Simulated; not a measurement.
The nobelium ion No+, 101 electrons, occupied as [Xe] 4f14 5d10 5f14 6s1.5 6p6 7s1 6f0.5 (fractional occupations, a model configuration). Calculated with a radial shooting solver on a logarithmic mesh with Libxc functionals: scalar-relativistic Kohn-Sham, exchange-only B88, spin-polarised, spherical densities, finite nucleus; open shells are filled with parallel spins first (spin-orbit coupling, left out, can overturn this in heavy ions); Fermi nuclear charge, rms radius 5.9 fm (estimated from 0.836 A^(1/3) + 0.57 fm).

Normalised radial functions P(r) = r R(r), r in bohr:

r,5f down,7s up,6f up
0.0007001,0.0000,0.0258,0.0000
0.001187,0.0000,0.0344,0.0000
0.002013,0.0000,0.0436,0.0000
0.003413,0.0000,0.0499,0.0000
0.005786,0.0000,0.0461,0.0000
0.009811,0.0003,0.0212,0.0000
0.01663,0.0016,-0.0292,0.0001
0.0282,0.0095,-0.0724,0.0004
0.04782,0.0475,-0.0246,0.0018
0.08108,0.1826,0.0947,0.0069
0.1364,0.4514,0.0033,0.0171
0.2312,0.5276,-0.1289,0.0199
0.3921,-0.1821,0.1726,-0.0073
0.6648,-1.0106,-0.0694,-0.0377
1.127,-0.8641,-0.2563,-0.0249
1.911,-0.3582,0.3873,0.0195
3.24,-0.0797,0.6220,0.1033
5.494,-0.0071,0.2170,0.2439
9.316,-0.0001,0.0143,0.3510
15.8,0.0000,0.0001,0.1567
26.78,0.0000,0.0000,0.0102

5f down: eigenvalue -16.655 eV, 1 radial node at r = 0.356 bohr, <r> = 1.04 bohr, 90 % of the charge inside 1.66 bohr. 7s up: eigenvalue -12.211 eV, 6 radial nodes at r = 0.0126, 0.0532, 0.137, 0.298, 0.621, 1.44 bohr, <r> = 3.24 bohr, 90 % of the charge inside 4.68 bohr. 6f up: eigenvalue -1.987 eV, 2 radial nodes at r = 0.354, 1.57 bohr, <r> = 9.93 bohr, 90 % of the charge inside 14.4 bohr.

The run behind this took 0.54 s of wall time on one thread (processor not recorded).
